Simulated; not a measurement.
## Ligand exchange: Ge(CH3)3Br + KH → GeH(CH3)3 + KBr

Species: Ge(CH3)3Br, singlet; KH, singlet; GeH(CH3)3, singlet; KBr, singlet. The partners trade Br for H: Ge–Br and K–H bonds give way to Ge–H and K–Br.

Shapes, held fixed at every level: PBE0-D4/def2-TZVP. Programs: an electronic-structure code. The zero-point and thermal change to 298 K, harmonic and unscaled (PBE0-D4/def2-TZVP), is +10.0 kJ/mol.

**Question.** Estimate ΔH(298 K) of this reaction.

**Answer.** The highest level, CCSD(T)/def2-TZVPP, gives ΔH(298 K) = -177.6 kJ/mol; the levels span -189.6 to -168.2. The column of differences is taken from that level and isn't an error. No measured value is set beside it here. Relativity is left out for Br, Ge. Outer-core shells of Br, Ge, K are correlated, in sets that cover them unevenly.

```csv
level,kind,ΔH(298 K) (kJ/mol),less CCSD(T)/def2-TZVPP
B3LYP-D4/def2-TZVPP,global hybrid,-168.2,+9.4
B2PLYP/def2-TZVPP,double hybrid,-182.0,-4.4
MP2/def2-TZVPP,perturbation theory,-181.6,-4.0
CCSD(T)/def2-SVP,coupled cluster or CI,-185.3,-7.7
CCSD/def2-SVP,coupled cluster or CI,-189.6,-12.0
CCSD/def2-TZVPP,coupled cluster or CI,-181.9,-4.3
CCSD(T)/def2-TZVPP,coupled cluster or CI,-177.6,0.0
```

Cost: 20 timed runs behind this (inputs of 2 to 14 atoms) needed 0.56 s to 2.8 min of wall time each (median 5.6 s), on 2 to 4 threads of AMD EPYC 7R13 or Intel Xeon Platinum 8488C (where recorded), plus one NVIDIA H100 GPU for 5 of the runs. Some hosts and some GPUs were shared with other jobs. The program was a development build.
